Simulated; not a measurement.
Values are calculated unless marked as measured or tabulated.
Zr2+, 38 electrons, occupied as [Kr] 4d1 4f1 (not the ground configuration). Level of theory: Dirac Kohn-Sham, RPBE, spin-unpolarised, spherical densities, finite nucleus; open shells fill j = l - 1/2 first; Fermi nuclear charge, rms radius 4.2694 fm (a radial shooting solver on a logarithmic mesh with Libxc functionals).

X-ray form factor f0, the Fourier transform of the density (f0(0) = 38):

| sin(theta)/lambda (1/angstrom) | f0 (electrons) |
|---|---|
| 0.05 | 37.093 |
| 0.1 | 35.369 |
| 0.15 | 33.495 |
| 0.2 | 31.415 |
| 0.25 | 29.252 |
| 0.3 | 27.180 |
| 0.4 | 23.629 |
| 0.5 | 20.880 |
| 0.6 | 18.671 |
| 0.8 | 14.987 |
| 1 | 11.891 |
| 1.25 | 9.026 |
| 1.5 | 7.257 |
| 2 | 5.566 |

Run time: the calculation behind this took 0.11 s on one thread (processor not recorded).
